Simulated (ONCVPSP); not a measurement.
## Building the ONCV potential for Pb (PBE, scalar-relativistic).

```json
{
 "Element": "lead",
 "Generator": "ONCVPSP 4.0.1",
 "Type": "optimised norm-conserving Vanderbilt (ONCV)",
 "Functional": "PBE",
 "Relativity": "scalar-relativistic",
 "Frozen core": "[Kr] 4d10 4f14",
 "Valence charge": "22",
 "Reference configuration": "5s2 5p6 5d10 6s1 6p3",
 "Partial waves": "5s+6s: rc 1.25 bohr, ncon 4, nbas 7, qcut 11.1 1/bohr, 2 projectors; 5p+6p: rc 1.55 bohr, ncon 4, nbas 7, qcut 7.4 1/bohr, 2 projectors; 5d: rc 1.65 bohr, ncon 4, nbas 9, qcut 11.1 1/bohr, 2 projectors, debl 1.5 Ha",
 "Local potential": "polynomial inside 1.20 bohr (lpopt 5, dvloc0 0 Ha)",
 "Core correction": "Teter function, fcfact 3.75, rcfact 1.35"
}
```

Task: Does the generator finish with these settings?

Result: No. ONCVPSP 4.0.1 stopped with "ERROR pspot: first pseudo wave function has node, program will stop": the optimised pseudo-wave of the first projector has a node, so the radial equation cannot be inverted for a potential. It happened in the s channel.

The ONCVPSP run behind this lasted 0.19 s of wall time on one thread (processor not recorded).
